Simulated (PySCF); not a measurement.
**furfural: calculation and literature**

Bonds (- single, = double, # triple, : aromatic): O1=C2 1.208 Å, C2-C3 1.456 Å, C3:C4 1.373 Å, C4:C5 1.420 Å, C5:C6 1.370 Å, C6:O7 1.338 Å, O7:C3 1.357 Å. C2 carries H8; C4 carries H9; C5 carries H10; C6 carries H11.

No solvent, no relativistic terms, single conformer. PBE0-D3(BJ)/def2-SVP structure; σ from GIAO-PBE0/pcSseg-1; PySCF 2.14.

Reference values: estimated from measurements, as parent shift plus tabulated substituent increment (solution, not stated per compound (mostly CDCl3 or CCl4); Pretsch, Buehlmann, Badertscher, Structure Determination of Organic Compounds, 4th ed. (2009)).
```tsv
atoms	quantity	reference	computed	computed, scaled
H11	δ ¹H	7.73	7.50	7.33
H9	δ ¹H	7.30	7.52	7.34
H10	δ ¹H	6.63	6.75	6.61
```

Reference values: measured (liquid, neat, 295 K; 17O NMR survey of organic solvents and oxofluorinated compounds, PMC5915748).
| atoms | quantity | reference | computed | computed, scaled |
| --- | --- | --- | --- | --- |
| O1 | δ ¹⁷O vs D2O (external) | 530.7 | – | 531.3 |
| O7 | δ ¹⁷O vs D2O (external) | 238.1 | – | 238.7 |

Computed shifts are σ(ref) − σ with the named reference compound (TMS for H and C) calculated as an isolated molecule at the same level. The measured values may be among those fitted. Expected solution values come from regression of measured δ (H and C: mostly CDCl3, vs TMS) on computed σ: ¹H: δ = 29.85 − 0.948σ (rms 0.21 ppm, 133 shifts); ¹⁷O: δ = 261.00 − 0.871σ (rms 11.6 ppm, 25 shifts vs liquid water, solution or neat liquid). Occasional misses reach two or three times the rms, and more in compound classes unlike the fitted ones.

Problem. How far are the unscaled ¹H shifts from the references?

Solution. Mean signed difference +0.04 ppm, mean absolute 0.19 ppm over 3 comparisons; the largest is -0.23 ppm at H11 (hydrogen on an aromatic CH next to the ring oxygen).

The PBE0/pcSseg-1 NMR shielding run behind this (11 atoms in its input) took 8.9 s on one thread (processor not recorded).
